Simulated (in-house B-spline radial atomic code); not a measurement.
The outermost shell (largest non-relativistic mean radius) with and without relativity; Dirac values are averaged over j. Computed with an all-electron radial atomic-structure program (B-spline basis): non-relativistic Hartree-Fock and Dirac-Hartree-Fock, averages of the configuration (point nuclei without relativity, finite nuclei with it).

```json
{"ion": "Mn", "configuration": "[Ar] 3d5 4s2", "outermost shell": "4s", "radius non-relativistic (bohr)": "3.3494", "radius Dirac (bohr)": "3.3153", "radius change (%)": "-1.017", "level non-relativistic (eV)": "-6.840", "level Dirac (eV)": "-6.9231"}
{"ion": "Tc", "configuration": "[Kr] 4d5 5s2", "outermost shell": "5s", "radius non-relativistic (bohr)": "3.6498", "radius Dirac (bohr)": "3.5308", "radius change (%)": "-3.2606", "level non-relativistic (eV)": "-6.394", "level Dirac (eV)": "-6.6786"}
{"ion": "Re", "configuration": "[Xe] 4f14 5d5 6s2", "outermost shell": "6s", "radius non-relativistic (bohr)": "3.6942", "radius Dirac (bohr)": "3.277", "radius change (%)": "-11.292", "level non-relativistic (eV)": "-6.386", "level Dirac (eV)": "-7.5724"}
{"ion": "Bh", "configuration": "[Rn] 5f14 6d5 7s2", "outermost shell": "7s", "radius non-relativistic (bohr)": "4.0274", "radius Dirac (bohr)": "2.998", "radius change (%)": "-25.559", "level non-relativistic (eV)": "-5.833", "level Dirac (eV)": "-9.2628"}
```

Timing: 8 timed runs behind this took 0.07 to 2.6 s of wall time each (median 0.91 s), on one thread (processor not recorded).
